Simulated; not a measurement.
Consider the isomerisation: `C[SiH2]N[SiH2]F` → `N[SiH2]C(F)[SiH3]`.

Computed with an electronic-structure code on PBE0-D4/def2-TZVP structures; ΔE is electronic, products minus reactants. CBS: MP2 limit from def2 TZ/QZ plus the TZ coupled-cluster correction, frozen cores. DFT in def2-TZVPP. Each species was taken in one conformer, which may not be the lowest.

`C[SiH2]N[SiH2]F`:

Cartesian coordinates in Å:
```
C 1.058 0.888 1.635
Si 1.001 0.385 -0.159
N -0.132 -0.897 -0.466
Si -1.660 -0.795 -1.214
F -2.822 -0.384 -0.188
H 0.077 1.231 1.972
H 1.362 0.051 2.269
H 1.777 1.698 1.784
H 2.360 -0.048 -0.586
H 0.556 1.522 -1.007
H 0.088 -1.791 -0.048
H -2.038 -2.124 -1.745
H -1.627 0.265 -2.245
```

`N[SiH2]C(F)[SiH3]`:

Cartesian coordinates in Å:
```
N 2.048 0.608 0.113
Si 0.748 0.185 1.143
C -0.673 -0.777 0.335
F -0.189 -2.039 -0.072
Si -1.483 0.066 -1.151
H 1.951 1.332 -0.579
H 2.707 -0.093 -0.183
H 0.139 1.433 1.678
H 1.290 -0.670 2.229
H -1.446 -0.951 1.098
H -0.468 0.351 -2.198
H -2.548 -0.795 -1.727
H -2.076 1.350 -0.686
```

| level | ΔE (eV) |
| --- | --- |
| ωB97M-V | 3.43 |
| B2PLYP | 3.51 |
| r2SCAN | 3.43 |
| MP2/def2-TZVPP | 3.66 |
| CCSD/def2-TZVPP | 3.53 |
| HF/def2-QZVPP | 3.67 |
| HF/CBS(def2) | 3.67 |
| CCSD/CBS(def2) | 3.57 |

**Question.** What does CCSD(T)/CBS give? (An estimate is asked.)

**Answer.** Computed: +3.53 eV. The listed levels differ from it by -0.10, -0.02, -0.10, 0.13, 0.00, 0.14, 0.14, 0.04 eV.

Largest T1 diagnostic among the species: 0.012.

From PBE to PBE0 (25 % exact exchange), in def2-TZVPP and without D4, ΔE moves by +0.14 eV.

CCSD(T)/CBS has its own doubt, a few kJ/mol and more with outer-core shells, so smaller differences from it don't rank the levels.

Wall times of runs on species here (13 atoms): PBE0-D4/def2-TZVPP single point (2 runs), 3.9 to 4.1 s each; wB97M-V/def2-TZVPP single point (2 runs), 15 to 16 s each; MP2/def2-QZVPP single point (2 runs), 31 s each; PBE0-D4/def2-TZVP relaxation (2 runs), 47 to 75 s each; CCSD(T)/def2-TZVPP single point (2 runs), 4.6 to 4.8 min each. They ran on 4 threads of Arm Neoverse V1. The hosts were shared, so the times are rough. The program was a development build.
